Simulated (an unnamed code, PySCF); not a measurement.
Breaking the Be1–Cl3 bond in BeClF (SMILES [F][Be][Cl]) (multiplicity 1 held, fragments rigid). Energies count from the point at 1.810 Å.
Geometry at that point (charge 0, multiplicity 1):
```tsv
atom	x (Å)	y (Å)	z (Å)
Be	0.0000	0.0000	-0.6130
F	0.0000	0.0000	-1.9883
Cl	0.0000	0.0000	1.1969
```

```json
[
 {"level": "R-HF/3-21G", "energy at R = 5.792 Å (kcal/mol)": "175.09", "cost": "-"},
 {"level": "R-HF/aug-cc-pV(T+d)Z", "energy at R = 5.792 Å (kcal/mol)": "177.69", "cost": "-"},
 {"level": "U-HF/aug-cc-pV(T+d)Z", "energy at R = 5.792 Å (kcal/mol)": "99.67", "cost": "-"},
 {"level": "R-PBE/aug-cc-pV(T+d)Z", "energy at R = 5.792 Å (kcal/mol)": "133.31", "cost": "×1"},
 {"level": "U-PBE/aug-cc-pV(T+d)Z", "energy at R = 5.792 Å (kcal/mol)": "120.26", "cost": "-"},
 {"level": "R-r2SCAN/aug-cc-pV(T+d)Z", "energy at R = 5.792 Å (kcal/mol)": "142.85", "cost": "×1"},
 {"level": "U-r2SCAN/aug-cc-pV(T+d)Z", "energy at R = 5.792 Å (kcal/mol)": "123.13", "cost": "-"},
 {"level": "R-B3LYP/aug-cc-pV(T+d)Z", "energy at R = 5.792 Å (kcal/mol)": "142.72", "cost": "×0.5"},
 {"level": "U-B3LYP/aug-cc-pV(T+d)Z", "energy at R = 5.792 Å (kcal/mol)": "122.53", "cost": "-"},
 {"level": "R-wB97X-V/aug-cc-pV(T+d)Z", "energy at R = 5.792 Å (kcal/mol)": "170.06", "cost": "×1"},
 {"level": "U-wB97X-V/aug-cc-pV(T+d)Z", "energy at R = 5.792 Å (kcal/mol)": "128.40", "cost": "-"},
 {"level": "R-MP2/aug-cc-pV(T+d)Z", "energy at R = 5.792 Å (kcal/mol)": "149.47", "cost": "-"},
 {"level": "U-MP2/aug-cc-pV(T+d)Z", "energy at R = 5.792 Å (kcal/mol)": "128.95", "cost": "-"},
 {"level": "R-SCS-MP2/aug-cc-pV(T+d)Z", "energy at R = 5.792 Å (kcal/mol)": "145.16", "cost": "-"},
 {"level": "U-SCS-MP2/aug-cc-pV(T+d)Z", "energy at R = 5.792 Å (kcal/mol)": "127.20", "cost": "-"},
 {"level": "R-CCSD/aug-cc-pV(T+d)Z", "energy at R = 5.792 Å (kcal/mol)": "142.77", "cost": "-"},
 {"level": "U-CCSD/aug-cc-pV(T+d)Z", "energy at R = 5.792 Å (kcal/mol)": "124.03", "cost": "-"},
 {"level": "R-CCSD(T)/aug-cc-pV(T+d)Z", "energy at R = 5.792 Å (kcal/mol)": "68.63", "cost": "×5"},
 {"level": "U-CCSD(T)/aug-cc-pV(T+d)Z", "energy at R = 5.792 Å (kcal/mol)": "125.94", "cost": "-"},
 {"level": "CASSCF(6,4)/aug-cc-pV(T+d)Z", "energy at R = 5.792 Å (kcal/mol)": "110.19", "cost": "-"},
 {"level": "SC-NEVPT2 on CASSCF(6,4)/aug-cc-pV(T+d)Z", "energy at R = 5.792 Å (kcal/mol)": "127.16", "cost": "-"},
 {"level": "FIC-NEVPT4(SD) on CASSCF(6,4)/aug-cc-pV(T+d)Z", "energy at R = 5.792 Å (kcal/mol)": "125.34", "cost": "-"},
 {"level": "FIC-MRCISD on CASSCF(6,4)/aug-cc-pV(T+d)Z", "energy at R = 5.792 Å (kcal/mol)": "122.58", "cost": "-"},
 {"level": "FIC-MRCISD+Q on CASSCF(6,4)/aug-cc-pV(T+d)Z", "energy at R = 5.792 Å (kcal/mol)": "124.97", "cost": "-"}
]
```

The rows run from 68.63 (R-CCSD(T)/aug-cc-pV(T+d)Z) to 177.69 kcal/mol (R-HF/aug-cc-pV(T+d)Z). In aug-cc-pV(T+d)Z the value moves R-HF 177.69, R-MP2 149.47, R-CCSD 142.77, R-CCSD(T) 68.63, a shift of -109.06 from R-HF to R-CCSD(T). With the bond this long the closed-shell reference breaks down, so R-CCSD ends too high and the triples correction pulls R-CCSD(T) far too low (U-CCSD(T) gives 125.94, FIC-MRCISD+Q 124.97): both values are a failure of restricted coupled cluster, not the bond's true energy. The 4 U-functionals in aug-cc-pV(T+d)Z without D3 or D4 span 8.14, from U-PBE to U-wB97X-V.

Restricted levels (R-, RO-) in cc, def2 and unpolarised 6-31G sets keep to the state of the molecule at rest. Unrestricted levels (U-) break spin symmetry where that is lower. Active spaces are followed from a long bond inwards. Curves can end on different states.

Cores are frozen in the correlated methods. Rows in 3-21G carry no dispersion term and start afresh at each structure.

Doubts at one or more of the structures used: a restricted determinant that unrestricted orbitals would lower (R-HF/3-21G, R-HF/aug-cc-pV(T+d)Z, R-PBE/aug-cc-pV(T+d)Z, R-r2SCAN/aug-cc-pV(T+d)Z, R-B3LYP/aug-cc-pV(T+d)Z, R-wB97X-V/aug-cc-pV(T+d)Z, R-MP2/aug-cc-pV(T+d)Z, R-SCS-MP2/aug-cc-pV(T+d)Z, R-CCSD/aug-cc-pV(T+d)Z, R-CCSD(T)/aug-cc-pV(T+d)Z); a spin-contaminated determinant (U-HF/aug-cc-pV(T+d)Z, U-PBE/aug-cc-pV(T+d)Z, U-r2SCAN/aug-cc-pV(T+d)Z, U-B3LYP/aug-cc-pV(T+d)Z, U-wB97X-V/aug-cc-pV(T+d)Z, U-MP2/aug-cc-pV(T+d)Z, U-SCS-MP2/aug-cc-pV(T+d)Z, U-CCSD/aug-cc-pV(T+d)Z, U-CCSD(T)/aug-cc-pV(T+d)Z); other coupled-cluster roots lie near (R-CCSD/aug-cc-pV(T+d)Z, R-CCSD(T)/aug-cc-pV(T+d)Z); T1 above 0.05 (R-CCSD/aug-cc-pV(T+d)Z, R-CCSD(T)/aug-cc-pV(T+d)Z); active orbitals that take no part (CASSCF(6,4)/aug-cc-pV(T+d)Z, SC-NEVPT2 on CASSCF(6,4)/aug-cc-pV(T+d)Z, FIC-NEVPT4(SD) on CASSCF(6,4)/aug-cc-pV(T+d)Z, FIC-MRCISD on CASSCF(6,4)/aug-cc-pV(T+d)Z, FIC-MRCISD+Q on CASSCF(6,4)/aug-cc-pV(T+d)Z).

Programs: the unnamed code with Gaussian orbitals; PySCF for 3-21G rows. Each number belongs to the level named beside it.

Costs are rough ratios of core time to R-PBE/aug-cc-pV(T+d)Z (about 7 s over the structures, on one shared machine); a dash marks a level with no comparable run of its own.
